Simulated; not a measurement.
Consider the formal loss of a carbene: `CS[CH2][ZnH]` → `[CH2]` (triplet) + `S[CH2][ZnH]`.

Isolated molecules relaxed with PBE0-D4/def2-TZVP; ΔE leaves out vibrations. CCSD(T)/CBS is the MP2 limit (def2-TZVPP, def2-QZVPP) plus CCSD(T) − MP2 in def2-TZVPP, frozen cores. This one scheme is used for every species. DFT in def2-TZVPP. HSE06 is defined as in plane-wave codes. Triplets are unrestricted, without spin–orbit coupling. Scalar relativity is left out up to krypton. One conformer a species, not always the lowest.

`CS[CH2][ZnH]`:

Cartesian coordinates in Å:
```
C -0.093 -0.877 -1.300
S -1.331 -0.506 -0.055
C -0.269 0.043 1.303
Zn 0.600 1.707 0.756
H 0.582 -1.665 -0.960
H -0.620 -1.227 -2.188
H 0.492 0.007 -1.573
H -0.949 0.252 2.135
H 0.386 -0.770 1.623
H 1.202 3.036 0.259
```

`[CH2]` (triplet):

Cartesian coordinates in Å:
```
C -0.208 0.127 -0.129
H -0.549 -0.624 0.567
H 0.757 0.496 -0.438
```

`S[CH2][ZnH]`:

```xyz
7

S    -1.590    0.712   -0.111
C     0.181    0.528   -0.496
Zn    0.799   -1.151    0.276
H    -1.536    0.518    1.216
H     0.729    1.428   -0.215
H     0.215    0.456   -1.587
H     1.201   -2.491    0.917
```

Is it downhill or uphill in electronic energy at CCSD(T)/CBS, and by how much? (Estimate.)

Computed: Uphill: ΔE = +433.2 kJ/mol.

What do these levels give: BLYP-D4, r2SCANh-D4, BHLYP-D4, ωB97M-V, PBE, revPBE, r2SCAN, PBE0, HSE06, RPA@PBE/def2-TZVPP, MP2/def2-SVP, SCS-MP2/def2-TZVPP? (Estimate.)

The calculation gave: BLYP-D4 428.1, r2SCANh-D4 410.0, BHLYP-D4 413.2, ωB97M-V 434.9, PBE 434.3, revPBE 408.7, r2SCAN 410.2, PBE0 425.0, HSE06 425.8, RPA@PBE/def2-TZVPP 412.1, MP2/def2-SVP 418.5, SCS-MP2/def2-TZVPP 434.4 kJ/mol.

Largest T1 diagnostic among the species: 0.014.

In def2-TZVPP, CCSD(T) changes the Hartree–Fock value by +139.4 kJ/mol (the triples alone add +12.7 kJ/mol) and MP2 by +155.0 kJ/mol. From BLYP to BHLYP (50 % exact exchange), in def2-TZVPP and without D4, ΔE moves by −7.7 kJ/mol. Leaving LDA and LC-ωPBE aside and taking each functional with its dispersion term where it has one, the values, not all of them listed here, spread over 36.0 kJ/mol, from r2SCAN0-D4 to ωB97X-V. LDA lies +71.6 kJ/mol from PBE without D4.

Wall times of runs on species here (3 to 10 atoms): CCSD(T)/def2-SVP single point, 0.46 s on 2 threads; LC-wPBE/def2-TZVPP single point (3 runs), 0.55 to 3.4 s each on 2 to 4 threads; r2SCAN0-D4/def2-TZVPP single point (3 runs), 0.81 to 7.5 s each on 2 to 4 threads; B97M-V/def2-TZVPP single point (3 runs), 1.1 to 13 s each on 2 to 4 threads; wB97X-V/def2-TZVPP single point (3 runs), 0.96 to 11 s each on 2 to 4 threads; PBE0-D4/def2-TZVP vibrational analysis (3 runs), 1.9 s to 1.9 min each on 2 to 4 threads. They ran on various AMD EPYC and Arm Neoverse processors (where recorded). Some hosts were shared, and the program was a development build.
